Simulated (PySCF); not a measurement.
**Electric field gradients and quadrupole coupling constants**

TiMe2(OMe)2, C4H12O2Ti (singlet state).
Structure used (PBE0-D3(BJ)/def2-SVP), in Å, numbered top down from 1:
```
atom  x, y, z in Å
Ti1    0.277    0.153    0.195
C2     0.277    0.634    2.209
H3    -0.709    0.444    2.666
H4     0.524    1.703    2.328
H5     1.034    0.023    2.729
C6     2.173    0.600   -0.507
H7     2.268    0.362   -1.580
H8     2.914    0.007    0.055
H9     2.378    1.674   -0.362
O10   -0.879    1.199   -0.619
C11   -1.927    1.733   -1.343
H12   -1.880    1.421   -2.402
H13   -1.897    2.836   -1.312
H14   -2.901    1.408   -0.935
O15    0.045   -1.583    0.056
C16   -0.356   -2.877   -0.217
H17    0.445   -3.433   -0.733
H18   -1.253   -2.892   -0.861
H19   -0.596   -3.416    0.717
```

Field gradients from the PBE0/pcSseg-1 (pcSseg-2 on Ti) density (PySCF, non-relativistic), principal values in atomic units, ordered |Vxx| ≤ |Vyy| ≤ |Vzz|:

```
atom      Vxx      Vyy     Vzz
 O10  -0.7008  -0.7396  1.4404
 O15  -0.6890  -0.7521  1.4411
```

Task: Find the asymmetry η = (Vxx − Vyy)/Vzz and the couplings χ = eQV/h (234.96 MHz × Q in barn × V in au), with Q(17O) = −0.0256 b.

Result: 
```tsv
atom	environment	nucleus	η	χzz (MHz)	χxx (MHz)	χyy (MHz)
O10	oxygen bonded to C and Ti	17O	0.03	-8.66	4.22	4.45
O15	oxygen bonded to C and Ti	17O	0.04	-8.67	4.14	4.52
```

The gradient is axial or nearly so (η below 0.05) at O10 and O15. 

Task: What is Vzz at O15 in SI units (1 au = 9.71736 × 10²¹ V/m²)?

Result: 1.4411 au = 14.004 × 10²¹ V/m².

Task: And the gradient at the other heavy atoms, for which no coupling is worked out here?

Result: 
```json
{"atom": "Ti1", "environment": "titanium bonded to 2 C and 2 O", "Vzz (au)": "0.116", "η": "0.75"}
{"atom": "C2", "environment": "carbon bonded to Ti and 3 H", "Vzz (au)": "-0.179", "η": "0.04"}
{"atom": "C6", "environment": "carbon bonded to Ti and 3 H", "Vzz (au)": "-0.179", "η": "0.04"}
{"atom": "C11", "environment": "carbon bonded to O and 3 H", "Vzz (au)": "0.390", "η": "0.02"}
{"atom": "C16", "environment": "carbon bonded to O and 3 H", "Vzz (au)": "0.391", "η": "0.02"}
```

Task: What couplings would deuterons (Q(2H) = 0.00286 b) have in place of the hydrogens, at this geometry?

Result: 
```tsv
atom	bonded to	bond length (Å)	Vzz (au)	η	χzz (kHz)
H3	C2	1.103	0.3026	0.05	203
H4	C2	1.103	0.3001	0.05	202
H5	C2	1.103	0.3003	0.05	202
H7	C6	1.103	0.3026	0.05	203
H8	C6	1.103	0.3001	0.05	202
H9	C6	1.103	0.3004	0.05	202
H12	C11	1.104	0.2783	0.08	187
H13	C11	1.104	0.2791	0.07	188
H14	C11	1.104	0.2782	0.08	187
H17	C16	1.104	0.2785	0.07	187
H18	C16	1.105	0.2781	0.08	187
H19	C16	1.104	0.2785	0.07	187
```

Isolated species at its PBE0-D3(BJ)/def2-SVP geometry, gas phase. The basis is small and wasn't made for field gradients, so the couplings can be 20 % off.

These values come from a run that also computed NMR shieldings. On one thread of an Intel Xeon at 2.50 GHz, on a shared host, this took 2.9 min (grids of density and orbitals included) and 1.3 GiB of memory at its peak.
